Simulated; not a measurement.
A made-up structure of C2H2AlO, doublet:

O1  (1.901, -1.014, 0.486)
C2  (0.725, -0.552, 0.208)
C3  (-0.403, -0.171, -0.049)
Al4  (-2.201, 0.253, -0.435)
H5  (2.552, -0.300, 0.505)
H6  (2.367, -1.853, 0.628)
(Å)

It is relaxed with PBE-D4/def2-SVP and then PBE0-D4/def2-TZVP. Atoms count as bonded within 1.22 times the sum of their covalent radii (H–H: 0.88 Å). The end point is not checked to be a true minimum.

Does its bonding change? (A judgement: the text doesn't fix the answer.)

By the calculation: Yes. Formed: none; broken: O1–H6.

Where it ends: The first stage lowers the energy by 2.37 eV in 16 steps. It ends as a complex of C₂HAlO ([OH][C][C][Al]) + H:
```json
{"atom": "O1", "x (Å)": "1.8833", "y (Å)": "0.1291", "z (Å)": "0.6159"}
{"atom": "C2", "x (Å)": "0.6412", "y (Å)": "-0.0234", "z (Å)": "0.2856"}
{"atom": "C3", "x (Å)": "-0.5395", "y (Å)": "-0.1016", "z (Å)": "-0.0163"}
{"atom": "Al4", "x (Å)": "-2.4150", "y (Å)": "-0.1878", "z (Å)": "-0.4912"}
{"atom": "H5", "x (Å)": "2.3524", "y (Å)": "-0.7163", "z (Å)": "0.5741"}
{"atom": "H6", "x (Å)": "3.0195", "y (Å)": "-2.7362", "z (Å)": "0.3751"}
```

Labels in which every atom is bracketed show which atoms are joined, not bond orders.

For scale, one of the runs: PBE0-D4/def2-TZVP relaxation, 142 basis functions, launched by `dft run in.yaml --threads 2 --pin off --events-out ev --progress --plain --max-ram 4352MiB`. The run took about 4 min on 2 CPU threads of an Arm Neoverse V2 (shared host).
